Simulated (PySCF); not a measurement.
Mean harmonic wavenumber (cm⁻¹) of eight halogen compounds: PBE-D3(BJ) beside PBE0-D3(BJ), computed with PySCF for isolated molecules in the bases named; differences from unrounded values. The eight are the first of their class met in an unordered collection, after screening for sound electronic states; none was chosen by its value. Each level has its own optimised geometry.

| molecule | basis | PBE0-D3(BJ) | PBE-D3(BJ) | difference |
|---|---|---|---|---|
| [(1R,2S)-2-fluorocyclopropyl]methanol (C₄H₇FO), SMILES C([C@H]1C[C@@H]1F)O | def2-SVP | 1432 | [?] | [?] |
| (Z)-1,2-difluoro-1-methoxyethene (C₃H₄F₂O), SMILES CO/C(F)=C/F | def2-SVP | 1287 | 1235 | -52 |
| 2,2-difluoro-4-methyl-1,3-dioxole (C₄H₄F₂O₂), SMILES FC1(OC=C(C)O1)F | def2-SVP | 1198 | 1148 | -50 |
| C₄H₃FO₂, SMILES C1C(COC=1F)=O | def2-SVP | 1235 | 1184 | -51 |
| C5H9Cl, SMILES ClCC1(CC1)C | def2-SVP | 1455 | [?] | [?] |
| C4H7FO2, SMILES C[C@@]1(F)[C@H](O)[C@@H]1O | def2-SVP | 1362 | 1308 | -54 |
| 5,5-difluorocyclopenta-1,3-diene (C5H4F2), SMILES FC1(F)C=CC=C1 | def2-SVP | 1266 | [?] | [?] |
| 1-chloro-1-methylcyclopropane (C₄H₇Cl), SMILES ClC1(C)CC1 | def2-SVP | 1469 | 1419 | -50 |

What belongs in the gaps? (Estimate from the structure and the level; the computed values follow.)


- C5H9Cl, SMILES ClCC1(CC1)C, PBE-D3(BJ): 1407
- C5H9Cl, SMILES ClCC1(CC1)C, difference: -49
- [(1R,2S)-2-fluorocyclopropyl]methanol (C₄H₇FO), SMILES C([C@H]1C[C@@H]1F)O, PBE-D3(BJ): 1378
- [(1R,2S)-2-fluorocyclopropyl]methanol (C₄H₇FO), SMILES C([C@H]1C[C@@H]1F)O, difference: -54
- 5,5-difluorocyclopenta-1,3-diene (C5H4F2), SMILES FC1(F)C=CC=C1, PBE-D3(BJ): 1217
- 5,5-difluorocyclopenta-1,3-diene (C5H4F2), SMILES FC1(F)C=CC=C1, difference: -49

PBE-D3(BJ) lies below PBE0-D3(BJ) in 8 and above it in 0 of the eight; the mean signed difference is -51 and the largest -54 cm⁻¹.
